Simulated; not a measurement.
Reactions of CH9NOSi2 (`C[SiH](N)[SiH2]O`).

Isolated molecules relaxed with PBE0-D4/def2-TZVP; ΔE leaves out vibrations. CCSD(T)/CBS adds triple-zeta CCSD(T) − MP2 to the extrapolated MP2 energy (def2 sets, frozen cores). This one scheme is used for every species. Functionals use def2-TZVPP. def2 core potentials past Kr. For Ge, Sn outer-core shells are correlated without core-valence functions, which leaves a few kJ/mol of doubt a bond. Scalar relativity is left out up to krypton. One conformer a species, not always the lowest.

| reaction | CCSD/CBS(def2) (kJ/mol) | r2SCAN-D4 (kJ/mol) | ωB97X-V (kJ/mol) | CCSD(T)/CBS(def2) (kJ/mol) |
| --- | --- | --- | --- | --- |
| `C[SiH](N)[SiH2]O` + `C=C[SiH](O)O` → `O[SiH2]/C=C\[SiH](O)O` + `C[SiH2]N` | -16 | -13 | -13 | -15 |
| `C[SiH](N)[SiH2]O` + `N[SiH](O)O` → `O[SiH2]N[SiH](O)O` + `C[SiH2]N` | -97 | -89 | -92 | -95 |
| `C[SiH](N)[SiH2]O` + H₂S → `C[SiH](N)S` + `O[SiH3]` | -85 | -78 | -78 | -82 |
| `C[SiH](N)[SiH2]O` → `NC([SiH3])[SiH2]O` | 131 | 136 | 129 | 131 |
| `C[SiH](N)[SiH2]O` + NH₃ → `C[SiH](N)N` + `O[SiH3]` | -81 | -70 | -73 | -76 |
| `C[SiH](N)[SiH2]O` + `N[SiH2][O][GeH3]` → `O[SiH2][O][GeH3]` + `C[SiH](N)[SiH2]N` | -9 | -6 | -7 | -8 |
| `C[SiH](N)[SiH2]O` + `N=C(CF)CF` → `C[SiH](F)[SiH2]O` + `N=C(CN)CF` | -105 | -96 | -98 | -104 |
| `C[SiH](N)[SiH2]O` + `[SiH3][NH][AlH][Cl]` → `C[SiH](N)[AlH][Cl]` + `O[SiH2]N[SiH3]` | 21 | 30 | 25 | 24 |
| `C[SiH](N)[SiH2]O` + `NC(O)O[SiH3]` → `C[SiH](N)[SiH2]N` + `OC(O)O[SiH3]` | 38 | 37 | 36 | 38 |
| `C[SiH](N)[SiH2]O` + `SC[CH2][SnH3]` → `C[SiH](N)CS` + `O[SiH2][CH2][SnH3]` | -81 | -77 | -75 | -80 |

Largest T1 diagnostic: 0.012, for `O[SiH2][CH2][SnH3]`.

Wall-clock times of runs on species here (3 to 15 atoms): PBE0-D4/def2-TZVPP single point (26 runs), 0.25 to 9.1 s each on 2 to 4 threads, plus one NVIDIA H100 GPU for 3 of the runs; CCSD(T)/def2-TZVPP single point (26 runs), 0.3 s to 18 min each on 2 to 4 threads, plus one NVIDIA H100 GPU for 4 of the runs. They ran on various AMD EPYC, Arm Neoverse and Intel Xeon processors (where recorded). Some hosts and some GPUs were shared, and the program was a development build.
